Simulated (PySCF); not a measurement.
Species: C7H11O (doublet state).
Structure used (GFN2-xTB), in Å, numbered top down from 1:
```xyz
19
C7H11O angstrom
C      2.4330    0.9257   -0.3562
C      1.1100    0.7846    0.3574
O      0.5816    1.6946    0.9531
C      0.4842   -0.6087    0.2272
C     -0.2573   -0.3665   -1.0221
C     -1.7012   -0.1619   -0.7754
C     -1.8316   -0.1413    0.7540
C     -0.5979   -0.8892    1.2701
H      3.2142    0.5395    0.2991
H      2.6408    1.9739   -0.5564
H      2.4530    0.3574   -1.2809
H      1.2675   -1.3684    0.1745
H      0.1964   -0.2734   -1.9905
H     -2.2733   -0.9940   -1.2096
H     -2.0853    0.7518   -1.2396
H     -2.7591   -0.5966    1.0972
H     -1.7982    0.8883    1.1065
H     -0.3020   -0.5430    2.2591
H     -0.7844   -1.9635    1.3132
```

The hyperfine couplings belong to this conformer and change with its torsions.

The species is `C1CC[CH][C@H]1C(C)=O` [radical].

Level of theory: UKS B3LYP, pcH-1 on C H O, non-relativistic, mean-field spin-orbit, GIAO (PySCF). Geometry: GFN2-xTB, one conformer, isolated molecule. A GFN2-xTB geometry isn't a minimum of the functional, and hyperfine couplings can be far from their values at a DFT geometry. Stability of the SCF solution: not tested.

Break the g tensor into its mass correction, gauge correction and orbital-Zeeman/spin–orbit terms.

```tsv
Δg (ppm)	1	2	3
relativistic mass correction	-160	-160	-160
gauge correction	10	21	22
orbital Zeeman/spin–orbit	246	1008	2077
total	96	869	1939
```

So g = 2.00242, 2.00319, 2.00426 and g_iso = 2.00329; the tensor is rhombic: the two nearest values differ by 42 % of g3 − g1. 

At 9.382 GHz, how far is the centre of the isotropic spectrum from where a free electron (g = 2.002319) resonates?

B = hν/(g μB) with μB/h = 13.99624 MHz/mT gives 334.77 mT for the free electron and 334.61 mT at g_iso, 0.16 mT lower.

How much does each term add to the isotropic shift?

The orbital-Zeeman/spin–orbit term 1110, the mass correction -160 and the gauge correction 18 ppm, for a total of 968 ppm. The orbital-Zeeman/spin–orbit term is the largest in size. The mass correction is the same along every axis, so the anisotropy comes from the other two: their spans along these axes are 12 (gauge) and 1831 ppm (orbital Zeeman/spin–orbit).

In a frozen sample, at which fields do the three g values resonate at 9.5, 34, 94 and 263 GHz (hyperfine left aside), and which band first spreads them over more than twice a line width of 1.0 mT?

```json
{"band": "X", "GHz": "9.5", "B(g3) mT": "338.66", "B(g2) mT": "338.84", "B(g1) mT": "338.97", "spread mT": "0.31"}
{"band": "Q", "GHz": "34.0", "B(g3) mT": "1212.03", "B(g2) mT": "1212.68", "B(g1) mT": "1213.15", "spread mT": "1.12"}
{"band": "W", "GHz": "94.0", "B(g3) mT": "3350.91", "B(g2) mT": "3352.70", "B(g1) mT": "3353.99", "spread mT": "3.08"}
{"band": "J", "GHz": "263.0", "B(g3) mT": "9375.42", "B(g2) mT": "9380.43", "B(g1) mT": "9384.04", "spread mT": "8.63"}
```

The spread grows in proportion to the frequency. W band is the first where it exceeds 2.0 mT.

The Mulliken spin populations are largest on C5 (+0.95), O3 (+0.09), C6 (-0.08) and C4 (-0.08). C5 is the only atom above +0.15. The angles at C5 add up to 359.8°, so it is planar; its axial dipolar tensor and the negative coupling of its proton fit spin in a p orbital normal to that plane.

The HOMO–LUMO gaps are 5.07 eV among the α and 4.90 eV among the β orbitals.

Timing: the PySCF run behind this (19 atoms in its input) took 3.6 min on one thread of Intel Xeon at 2.5 GHz, with a peak memory of 0.96 GiB. The host was shared with other jobs.
